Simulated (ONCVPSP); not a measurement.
Building the ONCV potential for Os (Z = 76) (PBEsol, fully relativistic).

- Element: Os
- Generator: ONCVPSP 4.0.1
- Type: optimised norm-conserving Vanderbilt (ONCV)
- Functional: PBEsol
- Relativity: fully relativistic
- Frozen core: [Kr] 4d10 4f14
- Valence charge: 16
- Reference configuration: 5s2 5p6 5d6.5 6s1.5
- Partial waves: 5s+6s: rc 1.65 bohr, ncon 4, nbas 8, qcut 7.4 1/bohr, 2 projectors; 5p: rc 1.15 bohr, ncon 4, nbas 8, qcut 5.7 1/bohr, 1 projector; 5d: rc 2.00 bohr, ncon 4, nbas 8, qcut 9.2 1/bohr, 1 projector
- Local potential: polynomial inside 1.15 bohr (lpopt 5, dvloc0 4 Ha)
- Core correction: Teter function, fcfact 3, rcfact 1.25

Open shells are filled in proportion to 2j + 1.

Results:

| Quantity | Value |
| --- | --- |
| Cutoffs needed | 143 Ha and 166 Ha (the cutoffs (Ha) at which the residual kinetic energy of the hardest occupied pseudo-wave falls to 1 and 0.1 mHa per electron) |
| Ghost test | no bound ghost flagged; GHOST(+) flagged for s at 206.9 eV |
| Largest excitation error | -268 meV (all-electron minus pseudo) for 5s1 5p6 5d6 6s2, out of 4 test configurations |
| rms error of d²Exc/dni dnj | 9.36 mHa without and 5.15 mHa with the model core |

Generation and tests took about 4 s on one core of a shared server CPU.
